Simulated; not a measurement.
`CC[N](C)[GaH][Cl]`, charge 0, multiplicity 1.

(1) Give a relaxed structure at PBE0-D4/def2-TZVP (the Gaussian-basis code of the program). (Best estimate.)

Answers

(1) The calculation gave: 
Z-matrix (Å, degrees):
```
C
C 1 1.521
H 1 1.092 2 112.0
H 1 1.093 2 110.5 3 -120.7
H 1 1.093 2 110.3 3 119.8
N 2 1.448 1 114.1 3 60.2
H 2 1.093 1 109.0 3 -178.3
H 2 1.100 1 109.4 3 -62.1
Ga 6 1.808 2 123.7 1 107.5
C 6 1.443 2 115.0 1 -71.8
Cl 9 2.151 6 114.7 2 0.3
H 9 1.548 6 124.7 2 179.9
H 10 1.099 6 111.1 2 -57.3
H 10 1.093 6 110.6 2 -176.7
H 10 1.097 6 112.6 2 63.3
```
This is one stationary point; other conformers may exist.

Wall-clock time of a run on this molecule (15 atoms): PBE0-D4/def2-TZVP relaxation, 23 s. It ran on one NVIDIA H100 GPU, with 2 threads of AMD EPYC 7R13. The host and GPU were shared, and the program was a development build.
